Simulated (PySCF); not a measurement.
Isomers of C5H16N2Si2, one conformer each; single-point electronic energies without zero-point terms and without any empirical dispersion term.

Computed with PySCF at PBE0/pcSseg-1, non-relativistic, each on one gas-phase PBE0-D3(BJ)/def2-SVP geometry that isn't relaxed in the solvent. The solvent is an IEF-PCM continuum (Bondi radii, 1.10 Å for H, scaled by 1.2). Only the electrostatic response of the medium enters.

```csv
isomer,"relative energy, gas (kcal/mol)",dipole (D)
`CCC[Si@H]1N[Si@H](CC)N1`,0.0,0.06
`CCC[Si@H]1N[Si@@H](CC)N1`,0.1,0.80
`CCC(C)(C)[SiH]1N[SiH2]N1`,10.9,0.59
`CC[C@@H]1C[Si@@H](NC)N[SiH2]1`,17.8,1.11
`N1(C(C)(C)CC)[SiH2]N[SiH2]1`,21.1,0.16
`C[C@@H]1C[SiH2]N[Si@@H]1N(C)C`,21.2,0.87
`C[C@@H]1C[SiH2]N[Si@H]1N(C)C`,21.2,0.97
`C[Si@@](N)(N1CCCC1)[SiH3]`,35.7,2.17
```

How do the relative energies look in tetrahydrofuran (ε = 7.426)?

```
                         isomer  relative energy, solvent (kcal/mol)  E(solvent) − E(gas) (kcal/mol)  dipole in solvent (D)
      `CCC[Si@H]1N[Si@H](CC)N1`                                  0.0                            -3.0                   0.06
     `CCC[Si@H]1N[Si@@H](CC)N1`                                  0.1                            -3.0                   1.02
     `CCC(C)(C)[SiH]1N[SiH2]N1`                                 11.1                            -2.7                   0.76
`CC[C@@H]1C[Si@@H](NC)N[SiH2]1`                                 17.8                            -3.0                   1.34
  `N1(C(C)(C)CC)[SiH2]N[SiH2]1`                                 22.0                            -2.0                   0.24
`C[C@@H]1C[SiH2]N[Si@@H]1N(C)C`                                 22.2                            -1.9                   1.09
 `C[C@@H]1C[SiH2]N[Si@H]1N(C)C`                                 22.3                            -1.8                   1.17
    `C[Si@@](N)(N1CCCC1)[SiH3]`                                 35.5                            -3.1                   2.59
```

The order is unchanged. Conformers: `[CH3:1][CH2:2][CH2:3][Si@H:4]1[NH:5][Si@H:6]([CH2:7][CH3:8])[NH:9]1` with C1–C2–C3–Si4 180°, C2–C3–Si4–N5 66°, N5–Si6–C7–C8 -163°; `[CH3:1][CH2:2][CH2:3][Si@H:4]1[NH:5][Si@@H:6]([CH2:7][CH3:8])[NH:9]1` with C1–C2–C3–Si4 179°, C2–C3–Si4–N5 65°, N5–Si6–C7–C8 166°; `[CH3:1][CH2:2][C:3]([CH3:4])([CH3:5])[SiH:6]1[NH:7][SiH2:8][NH:9]1` with C1–C2–C3–C4 64°, C2–C3–Si6–N7 83°; `[CH3:1][CH2:2][C@@H:3]1[CH2:4][Si@@H:5]([NH:6][CH3:7])[NH:8][SiH2:9]1` with C1–C2–C3–C4 -177°, C4–Si5–N6–C7 159°, C2–C3–C4–Si5 -167°, C3–C4–Si5–N6 -81°, C4–Si5–N8–Si9 -16°, Si5–N8–Si9–C3 -3°; `[CH3:1][CH2:2][C:3]([CH3:4])([CH3:5])[N:6]1[SiH2:7][NH:8][SiH2:9]1` with C1–C2–C3–C4 -179°, C2–C3–N6–Si7 49°; `[CH3:1][C@@H:2]1[CH2:3][SiH2:4][NH:5][Si@@H:6]1[N:7]([CH3:8])[CH3:9]` with N5–Si6–N7–C8 148°, C1–C2–C3–Si4 -164°, C2–C3–Si4–N5 31°, C3–Si4–N5–Si6 -12°, Si4–N5–Si6–N7 117°; `[CH3:1][C@@H:2]1[CH2:3][SiH2:4][NH:5][Si@H:6]1[N:7]([CH3:8])[CH3:9]` with N5–Si6–N7–C8 49°, C1–C2–C3–Si4 -165°, C2–C3–Si4–N5 29°, C3–Si4–N5–Si6 -9°, Si4–N5–Si6–N7 -132°; `[CH3:1][Si@:2]([NH2:3])([SiH3:4])[N:5]1[CH2:6][CH2:7][CH2:8][CH2:9]1` with C1–Si2–N3–H -153° and 62°, C1–Si2–N5–C6 -167°, Si2–N5–C6–C7 170°, N5–C6–C7–C8 37°, C6–C7–C8–C9 -39°, C7–C8–C9–N5 26°. The gains span 1.3 kcal/mol, the gas-phase energies 35.7 kcal/mol.

Time and hardware: 16 timed runs behind this (PBE0/pcSseg-1 NMR shielding; inputs of 25 atoms) took 53 s to 2.2 min of wall time each (median 64 s), on one thread of various AMD EPYC and Arm Neoverse processors (where recorded). Some hosts were shared, so the times are rough.
